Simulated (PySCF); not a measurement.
## Correlation energy of Gd⁺ (gadolinium, charge +1)

[Xe] 4f8 5d1, one real determinant (an excited configuration). All numbers are calculated (PySCF 2.14, scalar relativity by spin-free X2C-1e, in cc-pVDZ-X2C (8s7p5d3f1g, 84 functions)). Frozen: [Kr] 4d10; 17 electrons correlated.

```json
{"level": "CCSD", "correlation energy (mhartree)": "-489.89"}
{"level": "(T)", "correlation energy (mhartree)": "-17.01"}
{"level": "CCSD(T)", "correlation energy (mhartree)": "-506.90"}
```

Diagnostics: T1 = 0.017, D1 = 0.0574, largest double amplitude 0.028.

The real determinant used has ⟨L²⟩ near 18 against 30 for a pure H term, so it mixes terms. Spin-orbit coupling, absent here, splits the open shell strongly.

Cost of the coupled-cluster step: of the order of 50 core-seconds, for 17 correlated electrons.

The reference is one real determinant that mixes LS terms of this configuration.
